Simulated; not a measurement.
Consider the formal exchange of groups at a C–O bond: `[CH3][Zn][CH2]O` + `C=O` → `[CH3][Zn][CH2]C=O` + H₂O.

Gas-phase electronic energies from the program, PBE0-D4/def2-TZVP geometries. CCSD(T)/CBS is the MP2 limit (def2-TZVPP, def2-QZVPP) plus CCSD(T) − MP2 in def2-TZVPP, frozen cores. This one scheme is used for every species. Scalar relativity is left out up to krypton. One conformer a species, not always the lowest.

```
            species  CCSD/def2-TZVPP energy (Eh)
  `[CH3][Zn][CH2]O`                  -1933.00700
              `C=O`                   -114.32123
`[CH3][Zn][CH2]C=O`                  -1971.05117
                H₂O                    -76.32939
```

Work out ΔE.

ΔE = (-1971.05117) + (-76.32939) − (-1933.00700) − (-114.32123) = -0.05233 Eh = -137.4 kJ/mol. CCSD(T)/CBS gives -142.8 kJ/mol.

Largest T1 diagnostic among the species: 0.015.

From PBE to PBE0 (25 % exact exchange), in def2-TZVPP and without D4, ΔE moves by −5.7 kJ/mol. The D4 term adds −4.1 kJ/mol with B3LYP and −2.3 kJ/mol with PBE0; it sums over pairs of atoms, weighted by their polarisabilities, and B3LYP, whose exchange is more repulsive, gets the larger term. In def2-TZVPP, CCSD(T) changes the Hartree–Fock value by −5.3 kJ/mol (the triples alone add −1.6 kJ/mol) and MP2 by −15.5 kJ/mol.

B3LYP here is the variant with VWN-RPA as its local correlation; programs differ in this.

Wall-clock times of runs on species here (3 to 11 atoms): CCSD(T)/def2-TZVPP single point (2 runs), 0.3 to 1 s each on 2 threads; PBE0-D4/def2-TZVP relaxation (4 runs), 0.8 to 20 s each on 2 to 4 threads, plus one NVIDIA H100 GPU for one of the runs. They ran on AMD EPYC 7R13 or Arm Neoverse V1 (where recorded). Some hosts and some GPUs were shared, and the program was a development build.
